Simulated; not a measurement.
Reaction (substitution at a C–O bond): `C[O][SnH]([CH3])[O]CC(F)(F)F` + `[OH][Al]([F])[F]` → `[F][Al]([F])[O]CC(F)(F)F` + `C[O][SnH]([CH3])[OH]`

Gas-phase electronic energies from the program, PBE0-D4/def2-TZVP geometries. CCSD(T)/CBS is the MP2 limit (def2-TZVPP, def2-QZVPP) plus CCSD(T) − MP2 in def2-TZVPP, frozen cores. Functionals use def2-TZVPP. B3LYP here is the variant with VWN-RPA as its local correlation; programs differ in this. Elements past krypton have def2 core potentials. For Sn outer-core shells are correlated without core-valence functions, which leaves a few kJ/mol of doubt a bond. One conformer a species, not always the lowest. Close contacts that the SMILES don't draw, and that count in the energies: F···Al 2.03 Å in `[F][Al]([F])[O]CC(F)(F)F`.

```csv
level,ΔE (eV)
ωB97M-V,0.00
B3LYP,0.00
CCSD/def2-TZVPP,0.04
SCS-MP2/def2-QZVPP,0.04
```

Question: What does CCSD(T)/CBS give? (Best estimate.)

Answer: Computed: +0.03 eV. The listed levels differ from it by -0.03, -0.03, 0.01, 0.01 eV.

Largest T1 diagnostic among the species: 0.013.

The D4 term adds +0.05 eV with B3LYP and +0.04 eV with PBE0; it sums over pairs of atoms, weighted by their polarisabilities, and B3LYP, whose exchange is more repulsive, gets the larger term.

CCSD(T)/CBS has its own doubt, a few kJ/mol and more with outer-core shells, so smaller differences from it don't rank the levels.

Wall-clock times of runs on species here (5 to 19 atoms): B97M-V/def2-TZVPP single point (3 runs), 2.8 to 14 s each on 2 to 6 threads, plus one NVIDIA H100 GPU for 2 of the runs; PBE0-D4/def2-TZVP relaxation (4 runs), 12 s to 2.2 min each on 2 to 6 threads, plus one NVIDIA H100 GPU for 3 of the runs. The processor was AMD EPYC 7R13 (where recorded). Some hosts and some GPUs were shared with other jobs. The program was a development build.
